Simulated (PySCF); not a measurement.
A side-by-side comparison of computed properties.

First species: C4H8Cl3NSi2.
InChI=1S/C4H8Cl3NSi2/c5-4(6,7)10-3-9-2-1-8/h2-3,9-10H2

Second species: C6H6N2O.
InChI=1S/C6H6N2O/c1-5(9)6-3-2-4-7-8-6/h2-4H,1H3

Levels: PBE0/pcSseg-1 for dipole moment, HOMO energy, LUMO energy and HOMO–LUMO gap; GFN2-xTB for rotational constant A and rotational constant C. Geometries: GFN2-xTB. Each structure is a single optimised conformer of the isolated species, non-relativistic unless stated; the electronic structure was computed with PySCF and density fitting.

The conformers computed, where there is a choice (atom-mapped SMILES and torsion angles):
- `[N:1]#[C:2][CH2:3][SiH2:4][CH2:5][SiH2:6][C:7]([Cl:8])([Cl:9])[Cl:10]`: C2–C3–Si4–C5 -56°, C3–Si4–C5–Si6 171°, Si4–C5–Si6–C7 176°, C5–Si6–C7–Cl8 -59°
- `[CH3:1][C:2](=[O:3])[c:4]1[cH:5][cH:6][cH:7][n:8][n:9]1`: C1–C2–C4–C5 180°

(1) Which of the two has the higher dipole moment, and by how much?

(2) Which of the two has the higher LUMO energy, and by how much?

(3) Which has the higher HOMO energy?

(4) Which of the two has the higher HOMO–LUMO gap, and by how much?

(5) Which of the two has the higher rotational constant A, and by how much?

(6) Which of the two has the higher rotational constant C, and by how much?

Answers

(1) The first: 4.63 D against 2.58 D, a difference of 2.05 D.

(2) The first: -0.95 eV against -2.25 eV, a difference of 1.30 eV.

(3) The second: -7.04 eV against -8.50 eV, a difference of 1.46 eV.

(4) The first: 7.55 eV against 4.79 eV, a difference of 2.76 eV.

(5) The second: 3.823 GHz against 1.122 GHz, a difference of 2.701 GHz.

(6) The second: 0.980 GHz against 0.260 GHz, a difference of 0.720 GHz.

On the first: The dipole matches unit charges of opposite sign 0.96 Å apart (1 e·Å = 4.8032 D).

On the second: In atomic units the dipole is 1.02 e·bohr (1 au = 2.5417 D).

Of two timed runs behind this (PBE0/pcSseg-1 NMR shielding; inputs of 15 to 18 atoms), the shorter took 17 s of wall time and the longer 47 s, on one thread of AMD EPYC 9R45 or Intel Xeon 6975P-C. The hosts were shared with other jobs, which can slow a run.
